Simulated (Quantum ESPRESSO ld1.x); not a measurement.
All-electron atom: Ac15+ in [Xe] 4f14 5d4 6s2 (not the ground configuration). Calculated with ld1.x of Quantum ESPRESSO 7.5: scalar-relativistic Kohn-Sham, LDA (Slater exchange, Perdew-Zunger correlation), spin-unpolarised, spherical densities, point nucleus.

X-ray form factor f0, the Fourier transform of the density (f0(0) = 74):

sin(theta)/lambda (1/angstrom),f0 (electrons)
0.05,73.676
0.1,72.727
0.15,71.217
0.2,69.241
0.25,66.913
0.3,64.348
0.4,58.927
0.5,53.613
0.6,48.723
0.8,40.456
1,33.932
1.25,27.609
1.5,22.823
2,16.799

Cost: the run behind this needed 0.7 s on one thread (processor not recorded).
